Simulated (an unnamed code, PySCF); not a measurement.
1,4-dioxane (C₄H₈O₂), SMILES C1COCCO1, here in the twist-boat conformation (D₂, no centre of inversion), not the lower-energy chair that the molecule normally takes.

The structure is a stationary point at ωB97X-D3(BJ)/def2-SVP. The values are those of a single conformer.

Vertical ionisation energy (IE) and electron affinity (EA) in eV. Rows of orbital energies are one-electron estimates. Where ΔSCF, EOM or ADC give a negative EA the extra electron is unbound and the value depends on the basis.

```tsv
level	IE	EA
−ε(HOMO), −ε(LUMO), M06-2X/def2-TZVP (PySCF)	8.69	-1.87
ΔSCF, CAM-B3LYP/def2-SVPD (unnamed code), final states of multiplicity 2 and 2	(withheld)	(withheld)
```

Question: Fill in the missing entries. (An estimate is asked for; the answer gives what the named calculation found.)

Answer: 
- ΔSCF, CAM-B3LYP/def2-SVPD (unnamed code), final states of multiplicity 2 and 2, IE: 9.60
- ΔSCF, CAM-B3LYP/def2-SVPD (unnamed code), final states of multiplicity 2 and 2, EA: -1.84

Question: What vertical singlet–triplet gap does ΔSCF give with CAM-B3LYP/def2-SVPD (unnamed code)? (The exact figures need the calculation; the answer reports its results.)

Answer: 7.09 eV (triplet above singlet where positive).
